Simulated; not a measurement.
Values are calculated unless marked as measured or tabulated.
Fe V, configuration [Ar] 3d4. Code: a radial shooting solver on a logarithmic mesh with Libxc functionals. Model: scalar-relativistic Kohn-Sham, LDA (Slater exchange, VWN5 correlation), spin-polarised, spherical densities, finite nucleus; open shells are filled with parallel spins first; Fermi nuclear charge, rms radius 3.7377 fm.

Local quantities along the radius. ELF = 1/(1 + alpha^2) is the electron localisation function; alpha = (tau - tau_W)/tau_unif compares the Pauli kinetic energy density with that of the uniform gas (summed over spins); -r V(r) is the screened charge that the Kohn-Sham potential of spin up presents (atomic units); r v_xc is r times the local exchange-correlation potential of spin up (hartree bohr); s = |grad rho|/(2 (3 pi^2)^(1/3) rho^(4/3)) is the reduced gradient. tau is taken from the large components.

r (bohr)	ELF	alpha	-r V(r)	r v_xc	s
0.004449	1.000	0.01802	25.59	-0.09598	0.4470
0.00561	1.000	0.01936	25.48	-0.1183	0.4443
0.007132	1.000	0.02141	25.34	-0.1461	0.4464
0.009067	0.999	0.02446	25.16	-0.1792	0.4536
0.01143	0.999	0.02890	24.93	-0.2163	0.4661
0.01454	0.999	0.03605	24.65	-0.2601	0.4858
0.01848	0.998	0.04783	24.30	-0.3082	0.5140
0.0233	0.995	0.06763	23.87	-0.3572	0.5515
0.02963	0.989	0.1060	23.35	-0.4073	0.6031
0.03766	0.967	0.1852	22.71	-0.4526	0.6688
0.0475	0.890	0.3518	21.99	-0.4877	0.7386
0.06038	0.657	0.7233	21.11	-0.5138	0.7821
0.07676	0.363	1.326	20.10	-0.5379	0.7094
0.0968	0.283	1.592	18.99	-0.5793	0.4916
0.1231	0.440	1.127	17.72	-0.6570	0.3124
0.1564	0.700	0.6552	16.33	-0.7544	0.3201
0.1973	0.819	0.4707	14.90	-0.8307	0.4402
0.2508	0.789	0.5178	13.39	-0.8579	0.6299
0.3163	0.486	1.028	11.92	-0.8330	0.8075
0.4021	0.177	2.155	10.42	-0.8237	0.6219
0.5111	0.354	1.352	8.991	-0.9195	0.2368
0.6446	0.722	0.6203	7.687	-1.048	0.2958
0.8195	0.810	0.4838	6.518	-1.109	0.5128
1.042	0.740	0.5935	5.656	-1.055	0.8183
1.314	0.510	0.9807	5.114	-0.9082	1.297
1.67	0.184	2.108	4.750	-0.6993	2.222
2.123	0.032	5.485	4.487	-0.4783	4.199
2.677	0.004	16.87	4.290	-0.2895	8.924
3.404	0.000	75.92	4.144	-0.1439	23.98

On this mesh the ELF has minima near r = 0.097, 0.40 bohr, which separate the shells, and maxima near 0.22 (0.83), 0.82 (0.81).

Timing: the run behind this took 0.15 s (wall time) on one thread (processor not recorded).
